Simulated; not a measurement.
Reaction (redistribution): `C#CBN` + `[AlH2][CH]1N[SiH2]1` → `NBC1N[SiH2]1` + `C#[C][AlH2]`

Isolated molecules relaxed with PBE0-D4/def2-TZVP; ΔE leaves out vibrations. CCSD(T)/CBS adds triple-zeta CCSD(T) − MP2 to the extrapolated MP2 energy (def2 sets, frozen cores). One conformer a species, not always the lowest.

```
              species  SCS-MP2/def2-TZVPP energy (Eh)
              `C#CBN`                      -157.86292
`[AlH2][CH]1N[SiH2]1`                      -627.24805
       `NBC1N[SiH2]1`                      -465.36068
        `C#[C][AlH2]`                      -319.75836
```

Q: Work out ΔE.

A: ΔE = (-465.36068) + (-319.75836) − (-157.86292) − (-627.24805) = -0.00807 Eh = -21.2 kJ/mol. CCSD(T)/CBS gives -19.1 kJ/mol.

Largest T1 diagnostic among the species: 0.014.

From PBE to PBE0 (25 % exact exchange), in def2-TZVPP and without D4, ΔE moves by −4.3 kJ/mol. In def2-TZVPP, CCSD(T) changes the Hartree–Fock value by +7.7 kJ/mol (the triples alone add +1.6 kJ/mol) and MP2 changes it by +7.9 kJ/mol.

Wall times of runs on species here: PBE0-D4/def2-TZVP vibrational analysis (3 runs), 36 s to 2.9 min each. They ran on 2 threads of Arm Neoverse V1 or Arm Neoverse V2 (where recorded). Some shared hosts; development build.
